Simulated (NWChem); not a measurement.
```
            SMILES   formula       geometry optimised at
-  ---------------  --------  --------------------------
A  C=[CH][InH][Cl]  C2H4ClIn               PBE0/def2-SVP
B     C[S][Be][OH]   CH4BeOS  B3LYP/6-31G* (spherical d)
C         Br[Te]Br     TeBr2               PBE0/def2-SVP
D    C[S][Cd][NH2]   CH5CdNS         PBE-D3(BJ)/def2-SVP
```

Q: Rank by dipole moment, lowest first, as NWChem gives it at HCTH/407/def2-SVP; def2 core potentials past Kr. Flexible species stand in one conformer each, which need not be the lowest.

A: D (1.05 D), C (1.57 D), B (2.05 D), A (3.06 D)
